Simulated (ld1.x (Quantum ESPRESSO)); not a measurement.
## Cutoff test, francium (Fr), RRKJ

| Item | Value |
| --- | --- |
| Element | francium (Fr) |
| Generator | ld1.x (Quantum ESPRESSO) 7.5 |
| Type | norm-conserving RRKJ (Kleinman–Bylander form) |
| Functional | PBE |
| Relativity | scalar-relativistic |
| Frozen core | [Xe] 4f14 5d10 |
| Valence charge | 9 |
| Reference configuration | 6s2 6p6 6d0 7s0 7p0 (charge +1) |
| Partial waves | 6s (bound): rc 3.76 bohr; 6p (bound): rc 3.60 bohr; 6d (bound, empty): rc 4.20 bohr |
| Local potential | all-electron potential smoothed inside 2.40 bohr (lloc = -1) |
| Core correction | none |
| rho0 | 0.01 |

The pseudo-atom Hamiltonian at the reference potential is diagonalised in spherical Bessel functions j_l(qr) that vanish at 20 bohr, with q² up to the cutoff. All-electron valence levels (Ry): 6s -2.4798, 7s -0.4369, 6p -1.2799, 7p -0.2453, 6d -0.2986.

Task: How do the lowest levels (Ry) of each channel move with the cutoff, and are there ghosts?

Result:

```
cutoff (Ry)     s #1     s #2     s #3     p #1     p #2     d #1     f #1    f #2  Σ f·Δε (mRy)
          8  -2.4546  -0.4004  -0.1257  -1.2798  -0.2485  -0.2986  -0.0536  0.0344          50.8
         10  -2.4752  -0.4034  -0.1264  -1.2799  -0.2489  -0.2986  -0.0537  0.0341           9.3
         12  -2.4795  -0.4041  -0.1265  -1.2799  -0.2491  -0.2986  -0.0537  0.0339           0.7
         15  -2.4797  -0.4042  -0.1265  -1.2799  -0.2492  -0.2986  -0.0538  0.0338           0.2
         18  -2.4798  -0.4042  -0.1265  -1.2799  -0.2493  -0.2986  -0.0538  0.0338           0.1
        400  -2.4798  -0.4042  -0.1265  -1.2799  -0.2493  -0.2986  -0.0538  0.0338           0.0
```

Result: no extra level below or beside the all-electron valence levels (s, p, d, f tested); 10 mRy is reached at 10 Ry and 1 mRy at 12 Ry.

Its largest configuration-test error is -612 meV.

The run behind this took 2.3 s (wall time) on one thread (processor not recorded).
